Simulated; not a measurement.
Born–Oppenheimer molecular dynamics of BClFH$_{3}$OS (8 atoms, charge 0, multiplicity 1). It starts at the highest image of a converged band. Of that band: The profile has 2 maxima (images 3, 5) with wells between them (image 4): this band takes more than one step, which may be the mechanism or a detour left from its start path. A vibrational analysis at the climbing image gives one clearly imaginary mode, 607i cm⁻¹: a first-order saddle point.

Computed with RKS PBE/def2-SVP.

```json
{
 "ensemble": "NVE (velocity Verlet)",
 "time step": "0.5 fs",
 "steps asked": "200",
 "starting velocities drawn for": "300 K",
 "seed": "5353"
}
```

First frame:

```xyz
8
Properties=species:S:1:pos:R:3
B 0.095 0.224 0.124
Cl -0.302 -0.598 2.148
F 1.404 0.043 -0.097
O -0.801 -0.299 -0.759
H -1.736 -0.191 -0.521
S -0.275 2.112 0.827
H 1.031 2.354 1.131
H -0.415 0.985 1.989
```

Question: What does the run give?

Answer: The run went to its last step.

- steps done: 200
- time covered: 100 fs
- mean temperature over the second half: 828 K
- spread of the potential energy over the second half: 6.9 meV per atom
- mean potential energy of the second half above the start: -51.1 meV per atom

The conserved energy stayed within 0.24 meV per atom of its start (net change 0.093 meV per atom), so the integration is sound. The kinetic energy rose, since the run started high on the potential surface and went downhill. It ends in pieces (BFH2OS + ClH), so much of that is their flight and rotation, not heat. A run of 0.1 ps of so small a system gives no equilibrium averages. The orbitals stay closed-shell, which can raise the energy where a bond breaks towards radicals; this wasn't checked here.

Question: What happens to the structure?

Answer: Between its relaxed ends the band would form B1–S6, Cl2–H8 and break B1–Cl2, S6–H8. These pairs go: B1–S6 2.05 → 1.81 Å, Cl2–H8 1.60 → 1.36 Å, B1–Cl2 2.22 → 3.82 Å, S6–H8 1.62 → 2.95 Å. In the last frame they stand as after the step (other bonds may differ from the relaxed reactants and products). It ends as BFH2OS + ClH. Pairs count as bonded within 1.25 times the sum of covalent radii (0.12 Å more for H–H). Another seed would give other details.

Question: How do temperature and energy run in time?

Answer: 
```
time (fs)  T (K)  potential energy less start (eV)  conserved less start (meV/atom)
        0    300                             0.000                             0.00
        5    225                             0.059                             0.09
       10    161                             0.109                             0.15
       15    196                             0.082                             0.18
       20    275                             0.021                             0.14
       25    411                            -0.086                             0.06
       30    466                            -0.128                             0.05
       35    552                            -0.195                             0.07
       40    630                            -0.256                             0.04
       45    695                            -0.307                            -0.03
       50    691                            -0.302                             0.06
       55    722                            -0.326                             0.18
       60    748                            -0.346                             0.19
       65    818                            -0.401                             0.09
       70    951                            -0.505                            -0.02
       75    896                            -0.463                            -0.03
       80    792                            -0.382                             0.00
       85    803                            -0.389                             0.12
       90    853                            -0.427                             0.20
       95    832                            -0.411                             0.18
      100    811                            -0.396                             0.09
```

Time of the run: 4.7 min on 2 threads of Arm Neoverse V1 (shared host), peak memory 0.12 GiB.
